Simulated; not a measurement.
Results of a calculation; reference values are marked as such.
All-electron atom: No73+ in [Ar] 3d10 4s1 (the NIST ground configuration).

Level of theory: scalar-relativistic Kohn-Sham, BLYP, spin-polarised, spherical densities, finite nucleus; open shells are filled with parallel spins first (spin-orbit coupling, left out, can overturn this in heavy ions); Fermi nuclear charge, rms radius 5.9 fm (estimated from 0.836 A^(1/3) + 0.57 fm) (a radial shooting solver on a logarithmic mesh with Libxc functionals).

Energy parts (eV):
part                       energy
total                  -853823.96
kinetic                1083941.37
electron-nucleus      -2044542.47
Hartree                 116885.80
exchange-correlation    -10108.66

Orbitals (lengths in bohr, moments of r in powers of bohr; <r^-3> diverges for s and p1/2; r(max) is where P^2 peaks; r(90%) holds 90 % of the orbital's charge):
orbital,occ.,eigenvalue (eV),<r^2>,<r^-3>,r(max),r(90%)
1s up,1,-155099.6,0.0001926,-,0.006633,0.0218
1s down,1,-155097.1,0.0001926,-,0.006633,0.0218
2s up,1,-34260.17,0.002824,-,0.04079,0.0763
2s down,1,-34258.68,0.002824,-,0.04079,0.0763
2p up,3,-28307.31,0.002687,75200,0.03605,0.0767
2p down,3,-28305.93,0.002687,75200,0.03605,0.0767
3s up,1,-12384.16,0.01757,-,0.1154,0.182
3s down,1,-12381.83,0.01756,-,0.1154,0.182
3p up,3,-10741.26,0.01942,20000,0.1203,0.193
3p down,3,-10738.65,0.01941,20010,0.1203,0.193
3d up,5,-9601.134,0.01606,2014,0.09836,0.181
3d down,5,-9598.817,0.01605,2015,0.09836,0.181
4s up,1,-6201.842,0.06655,-,0.2418,0.344
4s down,0,-6190.789,0.06671,-,0.2417,0.344
4p up,0,-5579.795,0.07481,7450,0.2571,0.366
4p down,0,-5569.949,0.07519,7420,0.2571,0.367
5s up,0,-3716.147,0.1820,-,0.4203,0.559

The highest occupied level is 4s up at -6201.8 eV. Summed over all electrons, <r^2> = 0.4008 bohr^2, which gives a Langevin (diamagnetic) susceptibility term of -0.317 x 10^-6 cm^3/mol. Spin moment in Bohr magnetons: 1.

Run time: the calculation behind this took 0.22 s on one thread (processor not recorded).
